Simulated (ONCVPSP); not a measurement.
**LDA (Perdew-Zunger) ONCV dataset for Sn, fully relativistic all-electron reference.**

ONCVPSP 4.0.1 was run on this input:

```
# ATOM AND REFERENCE CONFIGURATION
# atsym  z   nc   nv     iexc    psfile
  Sn 50.00    8    3        3      upf
#
#   n    l    f
    1    0    2.00
    2    0    2.00
    2    1    6.00
    3    0    2.00
    3    1    6.00
    3    2   10.00
    4    0    2.00
    4    1    6.00
    4    2   10.00
    5    0    2.00
    5    1    2.00
#
# PSEUDOPOTENTIAL AND OPTIMIZATION
# lmax
    2
#
#   l,   rc,      ep,       ncon, nbas, qcut
    0    1.75    0.00    4    8    3.60
    1    2.30    0.00    3    5    4.30
    2    1.65    0.00    5   10    9.70
#
# LOCAL POTENTIAL
# lloc, lpopt,  rc(5),   dvloc0
    4    3    1.55    0.00
#
# VANDERBILT-KLEINMAN-BYLANDER PROJECTORs
# l, nproj, debl
    0    2    1.10
    1    2    3.60
    2    1    3.20
#
# MODEL CORE CHARGE
# icmod, fcfact, rcfact
    0    0.00    0.00
#
# LOG DERIVATIVE ANALYSIS
# epsh1, epsh2, depsh
   -2.00    5.00    0.02
#
# OUTPUT GRID
# rlmax, drl
    6.00    0.01
#
# TEST CONFIGURATIONS
# ncnf
    4
# nvcnf
#   n    l    f
    3
    4    2   10.00
    5    0    2.00
    5    1    1.00
#
    3
    4    2   10.00
    5    0    2.00
    5    1    0.00
#
    3
    4    2   10.00
    5    0    1.00
    5    1    0.00
#
    3
    4    2   10.00
    5    0    1.00
    5    1    3.00
#
```

Command:

```bash
oncvpspr.x < Sn.dat > Sn.out
```

The program printed (shortened: citation, most of the input echo, consistency checks and plot data are left out):

```
ONCVPSP  (Optimized Norm-Conservinng Vanderbilt PSeudopotential)
relativistic version 4.0.1

test_data: must have ncon+3 <= nbas <= ncon+5, l=   1
 for nproj=2
ERROR: test_data found   1 ERROR; stopping
```

The run stopped because the input breaks a rule of the program on the basis size: nbas must lie between ncon + 3 and ncon + 5.

The run took about 0.01 s on one core of a shared server CPU.
